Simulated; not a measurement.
Harmonic frequencies (cm⁻¹) at PBE0-D4/def2-TZVP from the program: 114, 170, 258, 534, 746, 814, 867, 896, 940, 987, 1084, 1158, 1169, 1210, 1279, 1399, 1517, 2654, 3100, 3127, 3194.

Each molecule was computed in one conformer, which needn't be the lowest.

(1) Which molecule is it?
A. `BC(=O)CCl`
B. `ClBC1CO1`
C. `O=CCBCl`
D. `ClB1CCO1`

## Answers

(1) B.

Wall-clock times of runs on species here: PBE0-D4/def2-TZVP vibrational analysis (4 runs), 2.4 to 3.5 min each. They ran on 2 threads of Arm Neoverse V1 or Arm Neoverse V2. Shared hosts; development build.
